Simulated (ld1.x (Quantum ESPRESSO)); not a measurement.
## Pseudopotential generation for Cu: PAW, PBE, scalar-relativistic.

```
Element                 : copper
Generator               : ld1.x (Quantum ESPRESSO) 7.5
Type                    : PAW
Functional              : PBE
Relativity              : scalar-relativistic
Frozen core             : [Ne] 3s2
Valence charge          : 17
Reference configuration : 3p6 3d10 4s1 4p0
Partial waves           : 4s (bound): rcut 2.35, rcutus 2.70 bohr; 4s channel at 0.25 Ry: rcut 2.35, rcutus 2.70 bohr; 3p (bound): rcut 1.20, rcutus 1.50 bohr; 4p (bound, empty): rcut 1.20, rcutus 1.50 bohr; 3d (bound): rcut 0.95, rcutus 1.15 bohr; 3d channel at 0.5 Ry: rcut 0.95, rcutus 1.15 bohr
Local potential         : all-electron potential smoothed inside 0.90 bohr (lloc = -1)
Core correction         : Bessel-smoothed model core inside 1.05 bohr
Augmentation charge     : PSQ, inside the norm-conserving radii
```

All-electron outer shells of the reference configuration (PBE, scalar-relativistic, ld1.x):

| shell | level (eV) | outermost node (bohr) | outermost maximum (bohr) |
| --- | --- | --- | --- |
| 2p | -916.98 | – | 0.16 |
| 3s | -114.70 | 0.29 | 0.61 |
| 3p | -72.14 | 0.26 | 0.62 |
| 3d | -5.04 | – | 0.60 |
| 4s | -4.61 | 0.89 | 2.27 |
| 4p | -0.70 | 0.97 | 3.65 |

Problem. Does the generator finish with these settings?

Solution. Yes, a potential is produced and its reference levels are reproduced.

Problem. Is the overlap operator S = 1 + Σ q|β⟩⟨β| positive definite (Bessel basis up to 400 Ry)?

Solution. No: its lowest eigenvalue is -2.519, in the p channel, so the generalised eigenproblem breaks down once the basis is large enough.

Problem. Tests: 3p6 3d10 4s0 4p0; 3p6 3d9 4s0 4p0; 3p6 3d8 4s0 4p0; 3p6 3d9 4s1 4p1; 3p6 3d9 4s1 4p0; 3p6 3d9 4s2 4p0; 3p6 3d7 4s0 4p0. Which has the largest error in its energy relative to the reference configuration, and how large is it?

Solution. 3p6 3d7 4s0 4p0, with -1647 meV (all-electron minus pseudo) on +128.21 eV.

The ghost test of this file was not conclusive. Its overlap operator is not positive definite in a basis up to 400 Ry (lowest eigenvalue s -0.49, p -2.52), so the file is unfit for use: the generalised eigenproblem breaks down once the basis is large enough, and its test numbers describe a broken file.

Time and hardware: the calculation behind this needed 1.7 s of wall time on one thread (processor not recorded).
